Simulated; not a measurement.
Method: the program with B3LYP-D3(BJ)/def2-SVPD // PBE-D3(BJ)/def2-SVP. All species are isolated molecules in the gas phase. B3LYP has the VWN-RPA correlation part, as in Gaussian.  In the def2 sets, heavy atoms carry core potentials.

Reference species: Ti@Si16 (neutral, multiplicity 1).

```json
{
 "coordination_number": "16",
 "HOMO–LUMO gap": "3.43 eV",
 "LUMO": "-3.00 eV",
 "mean_distance_from_the_central_atom_to_its_bonded_neighbours": "2.770 Å"
}
```

After one change: the coordination number hardly moves; the HOMO–LUMO gap falls by 0.43 eV; the LUMO drops by 0.14 eV; the mean distance from the central atom to its bonded neighbours increases by 0.228 Å.

Q: Name the change that produced these shifts. The new species is one of these.
A. Hf@Ge16
B. Zr@Si16
C. Hf@Si16

A: A, Hf@Ge16
